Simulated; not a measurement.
Results of a calculation; reference values are marked as such.
The nobelium ion No+, configuration [Xe] 4f14 5d10 5f14 6s1 6p6 7s1 6d1 (not the ground configuration).

Code: a radial shooting solver on a logarithmic mesh with Libxc functionals. Model: scalar-relativistic Kohn-Sham, LDA (Slater exchange, VWN5 correlation), spin-polarised, spherical densities, finite nucleus; open shells are filled with parallel spins first (spin-orbit coupling, left out, can overturn this in heavy ions); Fermi nuclear charge, rms radius 5.9 fm (estimated from 0.836 A^(1/3) + 0.57 fm).

Energy parts (eV):
part                       energy
total                  -993804.60
kinetic                1227586.71
electron-nucleus      -2570024.41
Hartree                 363708.19
exchange-correlation    -15075.10

Orbitals (lengths in bohr, moments of r in powers of bohr; r(max) is where P^2 peaks):
orbital  occ.  eigenvalue (eV)       <r^4>      <r>    r(max)    <1/r>
1s up       1        -149843.1   1.108e-07  0.01162  0.006640    149.7
1s down     1        -149843.0   1.108e-07  0.01162  0.006640    149.7
2s up       1        -29204.70  0.00001434  0.04873   0.04087    35.36
2s down     1        -29204.62  0.00001434  0.04873   0.04087    35.36
2p up       3        -23263.41  0.00001474  0.04692   0.03613    27.62
2p down     3        -23263.34  0.00001474  0.04692   0.03613    27.62
3s up       1        -7613.331   0.0005049   0.1262    0.1167    12.88
3s down     1        -7613.269   0.0005049   0.1262    0.1167    12.88
3p up       3        -6001.692   0.0006594   0.1329    0.1222    10.74
3p down     3        -6001.631   0.0006594   0.1329    0.1222    10.74
3d up       5        -4819.436   0.0005179   0.1216    0.1004    9.831
3d down     5        -4819.372   0.0005179   0.1216    0.1004    9.831
4s up       1        -2055.529    0.009710   0.2704    0.2586    5.649
4s down     1        -2055.432    0.009710   0.2704    0.2586    5.649
4p up       3        -1531.410     0.01435   0.2961    0.2817    4.811
4p down     3        -1531.304     0.01435   0.2961    0.2817    4.811
4d up       5        -1081.170     0.01755   0.3058    0.2841    4.335
4d down     5        -1081.055     0.01755   0.3058    0.2841    4.336
4f up       7        -631.3166     0.01739   0.2946    0.2419    3.996
4f down     7        -631.2087     0.01739   0.2946    0.2419    3.996
5s up       1        -484.0139      0.1542   0.5453    0.5233    2.633
5s down     1        -483.8301      0.1541   0.5452    0.5233    2.633
5p up       3        -314.2664      0.2666   0.6211    0.5882    2.221
5p down     3        -314.0453      0.2661   0.6209    0.5882    2.221
5d up       5        -158.5217      0.5097   0.7161    0.6546    1.866
5d down     5        -158.1872      0.5072   0.7154    0.6544    1.868
6s up       1         -75.6326       3.719    1.198     1.093    1.112
6s down     0         -74.7366       3.701    1.197     1.092    1.113
6p up       3         -36.7554       10.77    1.534     1.340   0.8438
6p down     3         -35.7567       10.61    1.529     1.339   0.8458
5f up       7         -17.6755       3.755    1.031    0.7850    1.298
5f down     7         -17.0289       3.596    1.024    0.7830    1.305
7s up       1         -11.5646       199.0    3.215     2.818   0.3877
7s down     0         -10.3087       223.6    3.279     2.823   0.3816
6d up       1          -8.2588       133.7    2.697     2.061   0.4731
6d down     0          -7.0654       154.4    2.742     2.039   0.4700
7p up       0          -6.1040       734.5    4.442     3.901   0.2784
7p down     0          -5.2560       975.4    4.735     4.094   0.2600
7d up       0          -1.9692       10500    8.420     7.314   0.1558
7d down     0          -1.8216       13870    9.052     7.863   0.1442
6f up       0          -1.0409       52940    12.15     9.755   0.1002
6f down     0          -0.9829       76120    13.59     11.33  0.08756

The highest occupied level is 6d up at -8.259 eV. The configuration is held as typed, so some empty levels lie below it. Summed over all electrons, <r^2> = 68.45 bohr^2, which gives a Langevin (diamagnetic) susceptibility term of -54.2 x 10^-6 cm^3/mol. The spin density at the nucleus is 4649 e/bohr^3 (1s 14, 2s 3, 3s 1, 4s -1, 5s -1, 6s 4179, 7s 453).

The calculation behind this took 0.41 s of wall time on one thread (processor not recorded).
